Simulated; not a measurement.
`CCC(C)(CC(C)(C)C(=O)OC)C(=O)OC` with charge -1, relaxed as a doublet with UKS PBE-D4/def2-SVP, starting from the PBE-D4/def2-SVP geometry of the neutral singlet. Force threshold 0.03 eV/Å.

The highest occupied level of the relaxed charge -1 doublet lies above zero (up to 2.73 eV). By energy differences it is unbound by 1.14 eV (each at its own geometry, against the charge 0 singlet, at PBE0-D4/def2-TZVP) and held by the finite basis.

Start:

Cartesian coordinates in Å:
```
C 1.2547 0.5739 -2.8941
C -0.1808 0.1177 -2.6355
C -0.5612 -0.3189 -1.1761
C -2.0672 -0.6262 -1.1823
C -0.1434 0.8135 -0.2024
C -0.5634 0.7681 1.3025
C -2.0317 1.1632 1.5353
C -0.2600 -0.5949 1.9600
C 0.3004 1.8454 1.9889
O -0.1076 2.8935 2.4543
O 1.6137 1.4972 2.0073
C 2.4949 2.4529 2.6047
C 0.2843 -1.5648 -0.8841
O 1.4721 -1.5550 -0.6097
O -0.4203 -2.7170 -1.0258
C 0.3312 -3.9201 -0.8270
H 1.9920 -0.1942 -2.5893
H 1.5010 1.5058 -2.3474
H 1.3980 0.7801 -3.9740
H -0.4280 -0.7339 -3.3066
H -0.8877 0.9314 -2.9107
H -2.3206 -1.3121 -2.0134
H -2.4062 -1.1107 -0.2485
H -2.6438 0.3102 -1.3192
H -0.5127 1.7739 -0.6236
H 0.9621 0.8522 -0.2306
H -2.2734 2.1194 1.0320
H -2.2221 1.3098 2.6165
H -2.7239 0.3858 1.1674
H -0.4928 -0.5612 3.0439
H -0.8883 -1.3925 1.5147
H 0.8009 -0.8763 1.8355
H 2.4725 3.4136 2.0504
H 3.5051 2.0076 2.5616
H 2.2047 2.6570 3.6556
H -0.3710 -4.7540 -1.0061
H 0.7318 -3.9670 0.2060
H 1.1868 -3.9734 -1.5301
```

Problem. Estimate the energy that the relaxation releases and the steps that it takes.

Solution. 0.46 eV, in 13 steps; 54 s on 2 threads of AMD EPYC 7R13 on a shared host and a share (18 GiB) of an NVIDIA H100 80GB HBM3. The force fell under the threshold at step 12, but the optimiser went on. No frequencies were taken in this run, so the end may be a saddle point.

Problem. Does the start keep its bonding and symmetry?

Solution. By distances, no bond broke or formed. The bond that changes most is C13–O15, from 1.36 to 1.44 Å (atoms count from 1).

Problem. Predict the relaxed structure.

Solution. 
Cartesian coordinates in Å:
```
C 1.354 0.728 -2.866
C -0.118 0.350 -2.678
C -0.527 -0.304 -1.313
C -2.044 -0.537 -1.386
C -0.103 0.736 -0.195
C -0.515 0.615 1.303
C -2.010 0.876 1.553
C -0.107 -0.756 1.893
C 0.247 1.742 1.998
O -0.219 2.791 2.471
O 1.623 1.497 2.010
C 2.403 2.556 2.516
C 0.241 -1.610 -1.159
O 1.490 -1.675 -1.005
O -0.596 -2.648 -0.626
C 0.080 -3.859 -0.404
H 1.999 -0.135 -2.610
H 1.651 1.569 -2.206
H 1.548 1.045 -3.914
H -0.410 -0.369 -3.474
H -0.758 1.254 -2.823
H -2.289 -1.154 -2.277
H -2.424 -1.084 -0.505
H -2.586 0.430 -1.469
H -0.412 1.752 -0.535
H 1.006 0.713 -0.204
H -2.334 1.822 1.076
H -2.200 0.981 2.641
H -2.632 0.050 1.165
H -0.258 -0.761 2.994
H -0.705 -1.575 1.443
H 0.956 -0.972 1.676
H 2.315 3.477 1.895
H 3.455 2.208 2.512
H 2.102 2.838 3.550
H -0.578 -4.502 0.216
H 1.055 -3.697 0.106
H 0.300 -4.393 -1.368
```
Bond lengths: 9 × C–C 1.52 to 1.58 Å; 6 × C–O 1.24 to 1.44 Å; 22 × C–H 1.10 to 1.12 Å.
